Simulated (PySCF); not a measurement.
Correlation energy of Cm(78+) (curium, charge +78)

[Ar], closed-shell 1S. All numbers are calculated (PySCF 2.14, no relativity, point nucleus, in an uncontracted even-tempered set (16 s from 28 bohr⁻², ratio 2.5; 10 p from 37 bohr⁻², ratio 2.5; 4 d from 140 bohr⁻², ratio 2.7; 4 f from 220 bohr⁻², ratio 2.7)). Frozen: 1s2; 16 electrons correlated; the 17 highest virtual orbitals of each spin left out.

```tsv
level	correlation energy (mhartree)
CCSD	-662.22
(T)	-0.59
CCSD(T)	-662.81
```

Diagnostics: T1 = 0.00011, D1 = 0.0002, largest double amplitude 0.011.

A non-relativistic calculation at this Z misses sizeable relativistic shifts.

Cost of the coupled-cluster step: roughly 9 core-seconds, for 16 correlated electrons.

Iterations:

```
CC2 = 0
CCSD nocc = 8, nmo = 76
frozen orbitals [0, 77, 78, 79, 80, 81, 82, 83, 84, 85, 86, 87, 88, 89, 90, 91, 92, 93]
max_cycle = 100
direct = 0
conv_tol = 1e-08
conv_tol_normt = 1e-06
diis_space = 8
diis_start_cycle = 0
Init t2, MP2 energy = -20856.6719833228  E_corr(MP2) -0.651807551119136
Init E_corr(CCSD) = -0.651807551119139
cycle = 1  E_corr(CCSD) = -0.660983769266198  dE = -0.00917621815  norm(t1,t2) = 0.00258492
cycle = 2  E_corr(CCSD) = -0.662088820778558  dE = -0.00110505151  norm(t1,t2) = 0.000312607
cycle = 3  E_corr(CCSD) = -0.662219118987986  dE = -0.000130298209  norm(t1,t2) = 3.95505e-05
cycle = 4  E_corr(CCSD) = -0.662217740993617  dE = 1.37799437e-06  norm(t1,t2) = 7.68115e-07
cycle = 5  E_corr(CCSD) = -0.662217677075033  dE = 6.39185842e-08  norm(t1,t2) = 1.77721e-08
cycle = 6  E_corr(CCSD) = -0.662217678048842  dE = -9.73808811e-10  norm(t1,t2) = 6.5229e-10
CCSD converged
E(CCSD) = -20856.68239344977  E_corr = -0.6622176780488416
CCSD(T) correction = -0.000591058647833148
```

At this charge a non-relativistic calculation is a model, useful for the Z dependence of the correlation energy.
